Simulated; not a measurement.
A set of 12 reactions (atomization), with CCSD(T)/CBS values in kJ/mol:

| reaction | ΔE |
| --- | --- |
| `FC(F)C(Cl)Cl` → 2 C• + 2 Cl• + 2 F• + 2 H• | 2876.9 |
| `CC(F)BF` → B• + 2 C• + 2 F• + 5 H• | 3968.6 |
| `CS[CH](O)[InH2]` → 2 C• + 7 H• + In• + O• + S• | 3873.4 |
| `O[SiH](O)O[SiH](O)F` → F• + 5 H• + 4 O• + 2 Si• | 5050.7 |
| `C[Si]1(F)BN1` → B• + C• + F• + 5 H• + N• + Si• | 3876.6 |
| `C#C[SiH](F)F` → 2 C• + 2 F• + 2 H• + Si• | 3122.1 |
| `N=CBO` → B• + C• + 4 H• + N• + O• | 3197.4 |
| `C1C[AsH]1` → As• + 2 C• + 5 H• | 2806.0 |
| `[CH3][Ga]1[S][S]1` → C• + Ga• + 3 H• + 2 S• | 2242.1 |
| `CC1(N)OCO1` → 3 C• + 7 H• + N• + 2 O• | 5154.9 |
| `O=COC[SiH2]S` → 2 C• + 6 H• + 2 O• + S• + Si• | 4494.7 |
| `B/C=N\BF` → 2 B• + C• + F• + 4 H• + N• | 3582.5 |

Calculated with an electronic-structure code (gas phase, PBE0-D4/def2-TZVP geometries, no zero-point term in ΔE). CBS: MP2 limit from def2 TZ/QZ plus the TZ coupled-cluster correction, frozen cores. This one scheme is used for every species, atoms too. DFT in def2-TZVPP. B3LYP here is the variant with VWN-RPA as its local correlation; programs differ in this. No spin–orbit coupling; open shells (•) take unrestricted orbitals. Spin–orbit coupling would lower the free atoms: a little for B, C, Cl, F, O, S, Si; clearly for Ga; strongly for In. def2 core potentials past Kr. For As, Ga, In outer-core shells are correlated without core-valence functions, so the limit isn't a true one: a few kJ/mol of doubt a bond, and 10 to 20 or more in all where bonds break to atoms. Scalar relativity is left out up to krypton. Each species was taken in one conformer, which may not be the lowest. Close contacts that the SMILES don't draw, and that count in the energies: In···S 2.82 Å in `CS[CH](O)[InH2]`; N···B 1.97 Å in `B/C=N\BF`.

Problem. Give the mean, mean absolute and largest difference (level minus CCSD(T)/CBS, kJ/mol) for: ωB97M-V, B2PLYP, PBE, B3LYP, HF/def2-TZVPP, MP2/def2-TZVPP, SCS-MP2/def2-TZVPP, CCSD/def2-TZVPP, CCSD(T)/def2-TZVPP, HF/def2-QZVPP, MP2/def2-QZVPP, HF/CBS(def2), MP2/CBS(def2), CCSD/CBS(def2). (Estimate.)

Solution. The calculation gave: 
```json
{"level": "ωB97M-V", "mean": "13.4", "mean absolute": "20.6", "largest": "47.0"}
{"level": "B2PLYP", "mean": "-41.9", "mean absolute": "44.0", "largest": "-100.7"}
{"level": "PBE", "mean": "70.8", "mean absolute": "78.2", "largest": "151.1"}
{"level": "B3LYP", "mean": "-42.2", "mean absolute": "47.8", "largest": "-130.0"}
{"level": "HF/def2-TZVPP", "mean": "-1061.7", "mean absolute": "1061.7", "largest": "-1619.2"}
{"level": "MP2/def2-TZVPP", "mean": "-13.4", "mean absolute": "26.4", "largest": "-71.2"}
{"level": "SCS-MP2/def2-TZVPP", "mean": "-49.3", "mean absolute": "49.3", "largest": "-93.0"}
{"level": "CCSD/def2-TZVPP", "mean": "-168.5", "mean absolute": "168.5", "largest": "-243.0"}
{"level": "CCSD(T)/def2-TZVPP", "mean": "-103.8", "mean absolute": "103.8", "largest": "-167.4"}
{"level": "HF/def2-QZVPP", "mean": "-1055.6", "mean absolute": "1055.6", "largest": "-1612.5"}
{"level": "MP2/def2-QZVPP", "mean": "48.3", "mean absolute": "50.8", "largest": "103.5"}
{"level": "HF/CBS(def2)", "mean": "-1054.7", "mean absolute": "1054.7", "largest": "-1611.5"}
{"level": "MP2/CBS(def2)", "mean": "90.5", "mean absolute": "90.5", "largest": "168.5"}
{"level": "CCSD/CBS(def2)", "mean": "-64.7", "mean absolute": "64.7", "largest": "-92.7"}
```

The largest T1 diagnostic in the set is 0.016, for `B/C=N\BF` (customary mark 0.02).

CCSD(T)/CBS is a level of theory with its own doubt, and the functionals carry their triple-zeta basis error, so these figures describe this set and don't rank the functionals.

Wall-clock times of runs on species here (7 to 13 atoms): PBE0-D4/def2-TZVPP single point (12 runs), 1.6 to 14 s each on 2 to 4 threads, plus one NVIDIA H100 GPU for 3 of the runs; B97M-V/def2-TZVPP single point (6 runs), 7.5 to 15 s each on 2 to 4 threads; wB97M-V/def2-TZVPP single point (12 runs), 6.5 to 18 s each on 2 to 4 threads, plus one NVIDIA H100 GPU for 3 of the runs; PBE0-D4/def2-TZVP relaxation (12 runs), 17 to 58 s each on 2 to 4 threads, plus one NVIDIA H100 GPU for 3 of the runs; CCSD(T)/def2-TZVPP single point (12 runs), 7.5 s to 4.7 min each on 2 to 4 threads, plus one NVIDIA H100 GPU for 3 of the runs; PBE0-D4/def2-TZVP vibrational analysis (6 runs), 67 s to 2.7 min each on 2 to 4 threads. They ran on various AMD EPYC and Arm Neoverse processors (where recorded). Some hosts and some GPUs were shared with other jobs. The program was a development build.
